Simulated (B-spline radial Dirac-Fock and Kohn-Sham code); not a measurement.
Method: Dirac-Fock densities. Computed with an atomic code on a B-spline grid.

Question: This computed X-ray form factor belongs to an atom or ion in its tabulated ground configuration. Which?

```
sin θ/λ (Å⁻¹)      f₀
         0.05  19.989
          0.1  19.957
          0.4  19.332
          0.8  17.521
          1.1  15.699
          1.2  15.051
          1.4  13.745
            5   4.258
            6   3.334
```

Answer: Dy⁴⁶⁺, with 20 electrons in [Ar] 3d2. f₀ tends to the number of electrons as s goes to zero, which the first rows give only roughly, and the rate of fall reflects the nuclear charge, 66.

Question: This computed X-ray form factor belongs to an atom or ion in its tabulated ground configuration. Which?

```
sin θ/λ (Å⁻¹)      f₀
         0.06  65.681
         0.07  65.246
         0.11  63.128
         0.27  52.373
         0.52  37.877
          0.8  27.496
         2.42  10.064
          4.7   4.466
         5.86   3.519
```

Answer: Er⁺, with 67 electrons in [Xe] 4f12 6s1. f₀ tends to the number of electrons as s goes to zero, which the first rows give only roughly, and the rate of fall reflects the nuclear charge, 68.

Question: This computed X-ray form factor belongs to an atom or ion in its tabulated ground configuration. Which?

```csv
sin θ/λ (Å⁻¹),f₀
0.05,36.912
0.15,36.224
0.25,34.921
0.3,34.078
0.6,27.639
0.8,23.385
1,19.920
1.1,18.499
3,5.936
```

Answer: Nd²³⁺, with 37 electrons in [Kr] 4d1. f₀ tends to the number of electrons as s goes to zero, which the first rows give only roughly, and the rate of fall reflects the nuclear charge, 60.

Question: This computed X-ray form factor belongs to an atom or ion in its tabulated ground configuration. Which?

```
sin θ/λ (Å⁻¹)      f₀
          0.1  12.995
          0.3  12.953
          0.6  12.812
          0.7  12.746
          0.8  12.670
          1.4  12.044
          1.8  11.498
            2  11.200
          3.5   8.855
```

Answer: Md⁸⁸⁺, with 13 electrons in [Ne] 3s2 3p1. f₀ tends to the number of electrons as s goes to zero, which the first rows give only roughly, and the rate of fall reflects the nuclear charge, 101.

Question: This computed X-ray form factor belongs to an atom or ion in its tabulated ground configuration. Which?

```tsv
sin θ/λ (Å⁻¹)	f₀
0.07	55.799
0.12	55.411
0.32	52.013
0.67	41.405
1.1	28.089
2.3	13.927
2.94	10.936
4.81	5.581
6.15	4.404
```

Answer: Bi²⁷⁺, with 56 electrons in [Kr] 4d10 4f10. f₀ tends to the number of electrons as s goes to zero, which the first rows give only roughly, and the rate of fall reflects the nuclear charge, 83.
